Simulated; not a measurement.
Species: Pu. Configuration: [Rn] 5f6 7s1 6d1 (not the ground configuration).

All-electron calculation, scalar-relativistic Kohn-Sham, r2SCAN, spin-polarised, spherical densities, finite nucleus; open shells are filled with parallel spins first (spin-orbit coupling, left out, can overturn this in heavy ions); meta-GGA in the generalised Kohn-Sham scheme; Fermi nuclear charge, rms radius 5.8948 fm. Program: a radial shooting solver on a logarithmic mesh with Libxc functionals.

Energy parts (eV):
part                       energy
total                  -804172.45
kinetic                 953086.09
electron-nucleus      -2042627.92
Hartree                 298737.78
exchange-correlation    -13368.40

Orbitals (lengths in bohr, moments of r in powers of bohr; <r^-3> diverges for s and p1/2):
orbital  occ.  eigenvalue (eV)       <r^4>  <r^-3>   <1/r>      <r>
1s up       1        -122308.9   1.748e-07       -   127.4  0.01322
1s down     1        -122308.9   1.748e-07       -   127.4  0.01322
2s up       1        -23093.99  0.00002367       -   30.08  0.05548
2s down     1        -23093.99  0.00002367       -   30.08  0.05548
2p up       3        -19049.38  0.00002202   52100   24.83  0.05199
2p down     3        -19049.37  0.00002202   52100   24.83  0.05199
3s up       1        -5884.941   0.0008321       -   11.08   0.1431
3s down     1        -5884.131   0.0008319       -   11.08   0.1431
3p up       3        -4764.057    0.001009   12770   9.606   0.1478
3p down     3        -4763.212    0.001009   12770   9.607   0.1478
3d up       5        -3818.311   0.0007833    1387   8.880   0.1347
3d down     5        -3817.667   0.0007830    1387   8.880   0.1347
4s up       1        -1524.857     0.01660       -   4.836   0.3092
4s down     1        -1524.458     0.01661       -   4.835   0.3093
4p up       3        -1157.655     0.02324    3397   4.240   0.3336
4p down     3        -1157.393     0.02324    3394   4.238   0.3337
4d up       5        -796.4930     0.02911   338.3   3.827   0.3460
4d down     5        -796.1704     0.02909   338.0   3.826   0.3460
4f up       7        -418.5484     0.03256   76.13   3.482   0.3406
4f down     7        -417.8663     0.03243   76.09   3.482   0.3405
5s up       1        -341.0405      0.2977       -   2.180   0.6426
5s down     1        -338.6682      0.2933       -   2.191   0.6402
5p up       3        -227.2180      0.4915   806.8   1.879   0.7234
5p down     3        -223.8509      0.4834   818.9   1.890   0.7202
5d up       5        -108.5050      0.9982   66.32   1.566   0.8456
5d down     5        -104.2202      0.9887   67.53   1.576   0.8418
5f up       6          -2.2926       21.36   6.480  0.9696    1.423
6s up       1         -50.4220       7.365       -  0.9310    1.420
6s down     1         -46.4786       7.899       -  0.9144    1.441
6p up       3         -23.2730       19.53   125.7  0.7287    1.776
6p down     3         -20.2518       20.50   118.4  0.7142    1.801
6d up       1          -1.3781       619.0   2.939  0.3637    3.666
7s up       1          -4.1298       584.1       -  0.3008    4.137

The highest occupied level is 6d up at -1.378 eV. Summed over all electrons, <r^2> = 95.33 bohr^2, which gives a Langevin (diamagnetic) susceptibility term of -75.5 x 10^-6 cm^3/mol. The spin density at the nucleus is 139.0 e/bohr^3 (1s 0.8, 2s -1.1, 3s -22.0, 4s 28.9, 5s -97.1, 6s 77.4, 7s 152.0).

The calculation behind this needed 0.31 s of wall time on one thread (processor not recorded).
